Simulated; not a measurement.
## Which is lower?

The two ends of one reaction step of C2H7BFN, singlet (PBE0-D4/def2-TZVP).

A:

B1  (-0.282, 0.938, -0.014)
C2  (0.316, -0.406, 0.539)
C3  (-0.372, -1.651, -0.020)
N4  (0.479, 1.985, -0.536)
H5  (1.480, 1.949, -0.606)
F6  (-1.619, 1.110, 0.015)
H7  (1.395, -0.455, 0.361)
H8  (0.195, -0.392, 1.631)
H9  (-0.231, -1.733, -1.101)
H10  (0.019, -2.566, 0.432)
H11  (-1.448, -1.622, 0.166)
H12  (0.067, 2.842, -0.866)
(Å)

B:

```
12
angstrom
B -0.9189 2.2311 0.2609
C 0.7652 -0.8297 0.7254
C 0.0458 -1.4515 -0.4586
N -0.6775 2.3444 -0.9437
H 1.3427 0.0469 0.4216
F -1.1803 2.1200 1.5225
H 1.4586 -1.5356 1.1891
H 0.0616 -0.5116 1.4993
H 0.7531 -1.7842 -1.2223
H -0.5435 -2.3206 -0.1563
H -0.6322 -0.7359 -0.9294
H -0.4746 2.4266 -1.9086
```

Program: an electronic-structure code. Basis: def2-TZVPP. Cores are frozen in the correlated methods. B3LYP uses VWN-RPA correlation.

(1) Which structure is lower at CCSD(T), and by how much? (Judge from chemistry; the value comes from the calculation.)

T1 diagnostic: at most 0.012.

Results:

(1) Computed: A, by 1.985 eV (electronic energy, against the other). By their contacts, A is C₂H₇BFN ([CH3][CH2][B]([NH2])[F]) and B is a complex of BNHF ([NH][B][F]) + C₂H₆ (CC).

All methods give the same order:

```tsv
method	E(B) − E(A) (eV)
SPW92	2.261
PBE-D4	1.960
BLYP-D4	1.752
r2SCAN-D4	2.050
B97M-V	1.978
PBE0-D4	2.104
B3LYP-D4	1.891
r2SCAN0-D4	2.142
BHLYP-D4	2.046
CAM-B3LYP-D4	1.987
wB97X-V	2.077
wB97M-V	2.009
B2PLYP	1.888
PBE-QIDH	2.138
RPA on PBE	1.935
HF	1.961
MP2	1.961
CCSD	2.003
CCSD(T)	1.985
```

Labels in which every atom is bracketed show which atoms are joined, not bond orders.

For scale, one of the runs: CCSD(T)/def2-TZVPP, 253 basis functions, launched by `dft run in.yaml --threads 4 --pin off --events-out ev --progress --plain --max-ram 9574MiB`. Time: 2.6 min of wall clock on 4 CPU threads of an Arm Neoverse V2; the host was shared. Peak host memory: 6 GiB.
